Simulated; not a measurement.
Intended: C₇H₁₄O, charge -1, doublet, geometry from GFN2-xTB (a state made from the parent by changing its charge; the spin is typed, not shown lowest) (a gas-phase anion, which may not be bound at this level), CCSD/STO-3G.

Here is a job for the program.
Input:
```yaml
crystal:
  periodic: [false, false, false]
  atoms:
    - {symbol: C, position_ang: [3.99048519, -0.40350447, -0.43807394]}
    - {symbol: C, position_ang: [2.60511723, -0.78214731, 0.07754406]}
    - {symbol: C, position_ang: [1.52502255, 0.19855003, -0.37953069]}
    - {symbol: C, position_ang: [0.13481601, -0.17161184, 0.13530490]}
    - {symbol: C, position_ang: [-0.97085144, 0.81798159, -0.32301061]}
    - {symbol: C, position_ang: [-2.35275864, 0.51056680, 0.21602925]}
    - {symbol: C, position_ang: [-3.02593767, -0.68335958, -0.44346084]}
    - {symbol: O, position_ang: [-2.67849347, 0.85987886, 1.43739969]}
    - {symbol: H, position_ang: [4.74291490, -1.11559582, -0.09952080]}
    - {symbol: H, position_ang: [4.27002133, 0.58643397, -0.08161048]}
    - {symbol: H, position_ang: [3.99938305, -0.38677832, -1.52681964]}
    - {symbol: H, position_ang: [2.35072441, -1.78574395, -0.27394343]}
    - {symbol: H, position_ang: [2.62104646, -0.81123764, 1.16990625]}
    - {symbol: H, position_ang: [1.78173498, 1.20250622, -0.02883455]}
    - {symbol: H, position_ang: [1.50762161, 0.22747731, -1.47397486]}
    - {symbol: H, position_ang: [0.13619929, -0.18730115, 1.22674373]}
    - {symbol: H, position_ang: [-0.12410623, -1.17459395, -0.21414476]}
    - {symbol: H, position_ang: [-0.67610803, 1.81782099, 0.01563038]}
    - {symbol: H, position_ang: [-0.98410895, 0.81870438, -1.42447500]}
    - {symbol: H, position_ang: [-2.56379430, -1.66120901, -0.19557494]}
    - {symbol: H, position_ang: [-4.06776464, -0.73688540, -0.12373818]}
    - {symbol: H, position_ang: [-3.00117575, -0.59148011, -1.53765399]}
basis:
  gaussian:
    orbitals: STO-3G
total_charge: -1
magnetization: {spin_polarized: true, initial_magnetization: 1}
correlation: {method: ccsd}
scf: {max_iter: 200}
```

Output, abridged:

```
Error: invalid value for `basis.gaussian`: such a run doesn't read scf.max_iter; remove what it names
```

Problem. Read the mistake off the error message and give the fix as a change to the input.

Solution. A plane-wave key was typed in a Gaussian-basis run. The program stops before any SCF cycle: `Error: invalid value for 'basis.gaussian': such a run doesn't read scf.max_iter; remove what it names`. Mend: drop it.
```diff
 correlation: {method: ccsd}
-scf: {max_iter: 200}
```
The mended run converges to -344.12943 Eh.
